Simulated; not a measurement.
Values are calculated unless marked as measured or tabulated.
Question: Level of theory: Dirac Kohn-Sham, PBE, spin-unpolarised, spherical densities, finite nucleus; open shells fill j = l - 1/2 first; Fermi nuclear charge, rms radius of each element as measured or else 0.836 A^(1/3) + 0.57 fm (a radial shooting solver on a logarithmic mesh with Libxc functionals). Each species is in its NIST ground configuration. Rank Bh, Sg, Hs, Rf, Db by mean radius of the outermost orbital (bohr), largest first.

Answer: Rf 3.32, Db 3.17, Sg 3.04, Bh 2.92, Hs 2.81.

Timing: 10 timed runs behind this took 0.2 to 0.22 s of wall time each (median 0.2 s), on one thread (processor not recorded).
